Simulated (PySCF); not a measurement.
Isomers of H6O2Si3. All species are isolated molecules in the gas phase. One relaxed conformer stands for each flexible species; it need not be the lowest. Strings in code marks are SMILES.

Calculation: PBE-D3(BJ)/def2-TZVP // B3LYP-D3(BJ)/def2-TZVP (PySCF). All candidates: neutral, multiplicity 1. Excitations are Tamm–Dancoff values on a coarser integration grid. The basis has no diffuse functions, so Rydberg states are missing or too high.

The S1 excitation (TDA) is 4.52 eV. The HOMO is -5.55 eV and the brightest of the four lowest singlets (TDA) is 4.80 eV.

### Question
Say which member has these values.
(A) `O[Si@@]1([SiH3])O[SiH2]1` (H–O–Si–Si torsion 178°)
(B) `O=[Si](O)[SiH2][SiH3]` (Si–Si–O–H torsion -178°, O–Si–Si–Si torsion -108°)
(C) `O[SiH]1[SiH2]O[SiH2]1` (H–O–Si–Si torsion 44°)
(D) `O[SiH](O)[SiH]=[SiH2]`

### Answer
A, `O[Si@@]1([SiH3])O[SiH2]1` (H–O–Si–Si torsion 178°). The others give `O[SiH]1[SiH2]O[SiH2]1` (H–O–Si–Si torsion 44°): 4.19 eV, -5.95 eV, 4.75 eV; `O=[Si](O)[SiH2][SiH3]` (Si–Si–O–H torsion -178°, O–Si–Si–Si torsion -108°): 4.23 eV, -6.49 eV, 5.42 eV; `O[SiH](O)[SiH]=[SiH2]`: 4.03 eV, -5.25 eV, 4.03 eV
